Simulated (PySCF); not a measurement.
Compound: C5H7NOSi.
SMILES with atom numbers: `[O:1]=[CH:2][NH:3][C:4]1=[CH:5][SiH2:6][CH:7]=[CH:8]1`

Cartesian coordinates in Å at the PBE0-D3(BJ)/def2-SVP level; atoms count from 1:
```xyz
15
C5H7NOSi angstrom
O      2.4854   -1.8575    0.0412
C      2.6699   -0.6769   -0.1106
N      1.7042    0.2924   -0.1514
C      0.3270    0.1171   -0.0337
C     -0.3360   -1.0501    0.1628
Si    -2.1459   -0.6269    0.2327
C     -1.8293    1.2079   -0.0282
C     -0.4966    1.3521   -0.1389
H      3.6879   -0.2355   -0.2379
H      2.0325    1.2412   -0.2831
H      0.1911   -1.9978    0.2486
H     -2.8079   -0.9213    1.5414
H     -2.9793   -1.2337   -0.8509
H     -2.5132    2.0559   -0.0951
H      0.0000    2.3178   -0.3009
```

Probes without a nucleus sit at each ring's centroid and 1 Å off its mean plane on both sides; NICS is minus the shielding there, NICSzz its component along the normal. Level: GIAO B3LYP/pcSseg-1 (PySCF, non-relativistic, gas phase) on the PBE0-D3(BJ)/def2-SVP geometry, one conformer.

Ring bond lengths (Å): C4–C5 1.357, C5–Si6 1.860, Si6–C7 1.880, C7–C8 1.345, C8–C4 1.488.

Q: What do the NICS probes read (ppm)?

A: 
```json
{"ring": "C4–C5–Si6–C7–C8", "type": "5-membered ring with Si; formal bonds 2 double, 3 single", "NICS(0)": "-0.9", "NICS(1), two faces": "-1.9 / -1.9", "NICS(1)zz, two faces": "0.7 / 0.7", "rms pucker (Å)": "0.00", "centre to ring atoms, mean (Å)": "1.34"}
```

Q: What do they say, and how far can they be read as aromaticity?

A: 
- C4–C5–Si6–C7–C8: mean NICS(1)zz 0.7 ppm, near zero. Si6 has four or more neighbours; no verdict on aromaticity is drawn.

Q: List the ring angles.

A: 
- C4–C5–Si6–C7–C8: C4 117.0°, C5 106.6°, Si6 93.0°, C7 106.4°, C8 117.0°; sum 540.0° against 540° for a flat convex ring.

Q: How shielded are the nuclei of the rings and their hydrogens (means over atoms taken as equivalent)?

A: 
```tsv
atoms	environment	σ isotropic (ppm)
C4	vinylic carbon bearing nitrogen	24.3
C5	alkene CH carbon	75.6
Si6	SiH2 silicon	374.7
C7	alkene CH carbon	40.3
C8	alkene CH carbon	23.9
H11	vinylic hydrogen	24.69
H12 (×2)	Si–H hydrogen	26.68
H14	vinylic hydrogen	24.99
H15	vinylic hydrogen	24.89
```

Q: How do the values depend on the level or the medium?

A: 
```json
{"level": "B3LYP/pcSseg-1, gas", "NICS(0), C4–C5–Si6–C7–C8": "-0.9", "mean NICS(1)zz, C4–C5–Si6–C7–C8": "0.7"}
{"level": "PBE0/pcSseg-1, gas", "NICS(0), C4–C5–Si6–C7–C8": "-1.1", "mean NICS(1)zz, C4–C5–Si6–C7–C8": "0.4"}
{"level": "PBE0/pcSseg-1, IEF-PCM acetone", "NICS(0), C4–C5–Si6–C7–C8": "-1.0", "mean NICS(1)zz, C4–C5–Si6–C7–C8": "0.2"}
{"level": "PBE0/pcSseg-1, IEF-PCM acetonitrile", "NICS(0), C4–C5–Si6–C7–C8": "-1.0", "mean NICS(1)zz, C4–C5–Si6–C7–C8": "0.2"}
```

The geometry is the same throughout; the continuum's cavity takes Bondi-type radii × 1.2.

Wall time of the runs with 15 atoms in the input: B3LYP/pcSseg-1 NMR shielding, 44 s; PBE0/pcSseg-1 NMR shielding (3 runs), 44 to 53 s each. They ran on one thread of Arm Neoverse N1. This isn't a like-for-like benchmark. The hosts were shared, so the times are rough.
